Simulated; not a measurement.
Isomers of C2H9NSi2, relaxed with PBE0-D4/def2-TZVP; electronic energies, one conformer each and not always the lowest. Functionals use def2-TZVPP; CBS adds triple-zeta CCSD(T) − MP2 to the MP2 limit of def2-TZVPP and def2-QZVPP.

Question: Order them by energy at frozen-core CCSD(T)/CBS, lowest first. (An estimate is asked.)
A. `CC1[SiH2]N1[SiH3]`
B. `NC1C[SiH2][SiH2]1`
C. `C=N[SiH](C)[SiH3]`
D. `C/C([SiH3])=N\[SiH3]`
E. `C[Si]1(N)C[SiH2]1`
F. `C=C[SiH2]N[SiH3]`

Answer: F (0.0 kJ/mol), E (55.8 kJ/mol), C (88.2 kJ/mol), A (105.8 kJ/mol), D (128.6 kJ/mol), B (150.0 kJ/mol).

Question: How do r2SCAN-D4, ωB97M-V, MP2/CBS(def2), B3LYP-D4 place them (kJ/mol, against `C=C[SiH2]N[SiH3]`)? (An estimate is asked.)

Answer: the program gave:
| isomer | r2SCAN-D4 | ωB97M-V | MP2/CBS(def2) | B3LYP-D4 |
| --- | --- | --- | --- | --- |
| `C[Si]1(N)C[SiH2]1` | 34.3 | 39.2 | 53.2 | 58.7 |
| `CC1[SiH2]N1[SiH3]` | 92.0 | 99.6 | 96.5 | 104.9 |
| `C=N[SiH](C)[SiH3]` | 72.5 | 86.0 | 96.8 | 77.3 |
| `C/C([SiH3])=N\[SiH3]` | 114.6 | 123.8 | 133.3 | 114.1 |
| `NC1C[SiH2][SiH2]1` | 133.5 | 144.6 | 149.9 | 155.5 |

B3LYP here is the variant with VWN-RPA as its local correlation; programs differ in this.

Wall-clock times of runs on species here (14 atoms): PBE0-D4/def2-TZVPP single point (6 runs), 2.1 to 7 s each; CCSD(T)/def2-TZVPP single point (6 runs), 2.8 to 22 min each. They ran on 4 threads of various Arm Neoverse and Intel Xeon processors. The hosts were shared, so the times are rough. The program was a development build.
